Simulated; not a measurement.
Trial structure: BHF, start shape: linear.

```xyz
3

B      0.0000     0.0000     0.0881
H      0.0000     0.0000     1.2568
F      0.0000     0.0000    -1.3449
```
Charge 0, spin multiplicity 2.

Method: frozen-core CCSD(T)/def2-TZVP, unrestricted as run.

After 5 energy evaluations the energy has fallen by 6.85 kcal/mol and the intended bonds are there, in a shape that is linear. The end point (C∞v): saddle of order 2, 1710i, 1710i cm⁻¹. The lowest imaginary mode moves mainly H2. The symmetry of the start probably held the run here.
Followed downhill from there, the structure relaxes by a further 29.6 kcal/mol and now the bonds are those of the previous point, in a shape that is bent, 121° (now against before: sorted bond angles differing by up to 59°). The end point (Cs): minimum.

Final distances B1–H2 1.205 Å, B1–F3 1.308 Å; angles at B1 121°.

At the end point <S²> of the reference = 0.75. Bonds are judged by distance (1.2 times the sum of covalent radii, 1.32 for bridging hydrogen, 1.5 where pieces are held stiffly; atoms across a flat four-ring of two O, N, S or halogen bridges, and doubly bridged s-block atoms, are not joined).
